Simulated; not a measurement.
Relative stability

The two ends of one reaction step of CH$_{11}$NOSi$_{2}$, closed shell (PBE0-D4/def2-TZVP).

A:

| atom | x (Å) | y (Å) | z (Å) |
| --- | --- | --- | --- |
| Si1 | -1.6002 | 0.3668 | 0.4318 |
| H2 | 3.1179 | 0.3962 | 0.7306 |
| O3 | -1.0979 | 0.9921 | -1.0018 |
| Si4 | 0.1852 | 1.3682 | -1.9343 |
| H5 | -1.0087 | 1.2073 | 1.5043 |
| H6 | -3.0796 | 0.4092 | 0.3982 |
| H7 | 2.7824 | 0.9764 | 0.4018 |
| N8 | -1.1406 | -1.2406 | 0.7450 |
| C9 | 0.1801 | -1.6608 | 1.1615 |
| H10 | 0.9620 | 0.1449 | -2.2712 |
| H11 | 1.0855 | 2.3183 | -1.2260 |
| H12 | -0.3041 | 1.9988 | -3.1847 |
| H13 | -1.7095 | -1.9864 | 0.3775 |
| H14 | 0.6897 | -0.8255 | 1.6481 |
| H15 | 0.8124 | -1.9907 | 0.3283 |
| H16 | 0.1255 | -2.4743 | 1.8909 |

B:

```
16
angstrom
Si -0.1400 0.0606 -0.4712
H 0.8862 -0.6469 -1.2840
O -0.6280 1.3007 -1.4841
Si -0.0921 2.6242 -2.2526
H 0.3867 0.7896 0.7144
H -1.4238 -0.6543 -0.2722
H 1.4926 -1.6443 1.1321
N 0.4934 -1.7181 0.9816
C -0.2298 -1.6917 2.2453
H 0.9532 2.2802 -3.2585
H 0.4999 3.6027 -1.2959
H -1.2288 3.2752 -2.9543
H 0.3308 -2.5875 0.4870
H -0.0447 -0.7361 2.7389
H 0.0447 -2.4993 2.9318
H -1.3001 -1.7551 2.0419
```

Computed with an electronic-structure code (basis: def2-TZVPP); correlated methods freeze the cores. B3LYP uses VWN-RPA correlation.

Question: Which structure is lower at CCSD(T), and by how much? (Judge from chemistry; the value comes from the calculation.)

Answer: The calculation gives: A, by 23.2 kJ/mol (electronic energy, against the other). By their contacts, A is a complex of CH₉NOSi₂ ([CH3][NH][SiH2][O][SiH3]) + H₂ and B is a complex of Si₂H₆O ([SiH3][O][SiH3]) + CH₅N ([CH3][NH2]).

All methods give the same order:

| method | E(B) − E(A) (kJ/mol) |
| --- | --- |
| SPW92 | 2.6 |
| PBE-D4 | 18.1 |
| BLYP-D4 | 29.7 |
| r2SCAN-D4 | 22.9 |
| B97M-V | 21.3 |
| PBE0-D4 | 18.2 |
| B3LYP-D4 | 28.5 |
| r2SCAN0-D4 | 22.1 |
| BHLYP-D4 | 28.2 |
| CAM-B3LYP-D4 | 26.9 |
| wB97X-V | 22.6 |
| wB97M-V | 22.0 |
| B2PLYP | 26.8 |
| PBE-QIDH | 20.0 |
| RPA on PBE | 22.2 |
| HF | 35.2 |
| MP2 | 28.2 |
| CCSD | 23.6 |
| CCSD(T) | 23.2 |

No T1 diagnostic of these runs exceeds 0.011.

Labels in which every atom is bracketed show which atoms are joined, not bond orders.

For scale, one of the runs: CCSD(T)/def2-TZVPP, 331 basis functions, launched by `dft run in.yaml --threads 8 --pin off --events-out ev --progress --plain --max-ram 19148MiB`. Time: 6.3 min of wall clock on 8 CPU threads of an Intel Xeon; the host was shared. Peak host memory: 14 GiB.
